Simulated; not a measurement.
Reactions of CH6BFOSi, SMILES `OB([SiH3])CF`.

Gas-phase electronic energies from the program, PBE0-D4/def2-TZVP geometries. CCSD(T)/CBS adds triple-zeta CCSD(T) − MP2 to the extrapolated MP2 energy (def2 sets, frozen cores). This one scheme is used for every species. Each species was taken in one conformer, which may not be the lowest.

Task: Order these by ΔE at CCSD(T)/CBS, lowest first. (An estimate is asked.)
A. `OB([SiH3])CF` → `[CH]F` + `OB[SiH3]`
B. `OB([SiH3])CF` + `CSCS` → `CSCS[SiH3]` + `OBCF`
C. `OB([SiH3])CF` + `OBN[SiH3]` → `OB([SiH3])N[SiH3]` + `OBCF`
D. `OB([SiH3])CF` + `C#CCOCF` → `OB([SiH3])OCF` + `C#CCCF`
E. `OB([SiH3])CF` → `FCOB[SiH3]`
F. `OB([SiH3])CF` → `BC[SiH](O)F`
G. `OB([SiH3])CF` + CH₄ → `CB([SiH3])CF` + H₂O
H. `OB([SiH3])CF` + NH₃ → `NB(O)CF` + SiH₄

Result: F (-2.54 eV), D (-1.82 eV), H (-1.38 eV), B (-0.81 eV), C (+0.04 eV), E (+0.61 eV), G (+1.36 eV), A (+4.17 eV).

Largest T1 diagnostic: 0.018, for `[CH]F`.

Wall times of runs on species here: PBE0-D4/def2-TZVP vibrational analysis (13 runs), 0.8 s to 3.7 min each. They ran on 2 to 4 threads of various AMD EPYC, Arm Neoverse and Intel Xeon processors (where recorded). Some shared hosts; development build.
